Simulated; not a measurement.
Reaction (ligand exchange at a B–C bond): `O=CBF` + H₂S → `FBS` + `C=O`

Gas-phase electronic energies from the program, PBE0-D4/def2-TZVP geometries. CCSD(T)/CBS is the MP2 limit (def2-TZVPP, def2-QZVPP) plus CCSD(T) − MP2 in def2-TZVPP, frozen cores. This one scheme is used for every species. DFT in def2-TZVPP. HSE06 is defined as in plane-wave codes. One conformer a species, not always the lowest.

Problem. Is it downhill or uphill in electronic energy at CCSD(T)/CBS, and by how much? (An estimate is asked.)

Solution. Computed: Downhill: ΔE = -21.6 kcal/mol.

Problem. What do these levels give: r2SCANh-D4, r2SCAN0-D4, HSE06-D4, CAM-B3LYP-D4, r2SCANh, CAM-B3LYP, CCSD/def2-SVP, SCS-MP2/def2-TZVPP, CCSD/def2-TZVPP, CCSD(T)/def2-TZVPP, HF/CBS(def2), CCSD/CBS(def2)? (Best estimate.)

Solution. The program gave: r2SCANh-D4 -23.6, r2SCAN0-D4 -23.4, HSE06-D4 -23.1, CAM-B3LYP-D4 -21.2, r2SCANh -23.6, CAM-B3LYP -21.1, CCSD/def2-SVP -22.4, SCS-MP2/def2-TZVPP -21.8, CCSD/def2-TZVPP -21.1, CCSD(T)/def2-TZVPP -21.6, HF/CBS(def2) -20.4, CCSD/CBS(def2) -21.1 kcal/mol.

Largest T1 diagnostic among the species: 0.015.

In def2-TZVPP, CCSD(T) changes the Hartree–Fock value by −1.1 kcal/mol (the triples alone add −0.5 kcal/mol) and MP2 changes it by −2.4 kcal/mol. At CCSD(T), def2-SVP lies −1.2 kcal/mol from the extrapolated value and def2-TZVPP −0.0 kcal/mol.

Wall times of runs on species here (3 to 6 atoms): CCSD(T)/def2-SVP single point (4 runs), 0.15 to 1 s each; B3LYP-D4/def2-TZVPP single point (4 runs), 0.25 to 1.4 s each; CCSD(T)/def2-TZVPP single point (4 runs), 0.3 to 15 s each; PBE0-D4/def2-TZVP vibrational analysis (4 runs), 2.9 to 32 s each. They ran on 2 threads of Intel Xeon Platinum 8488C (where recorded). Some hosts were shared with other jobs. The program was a development build.
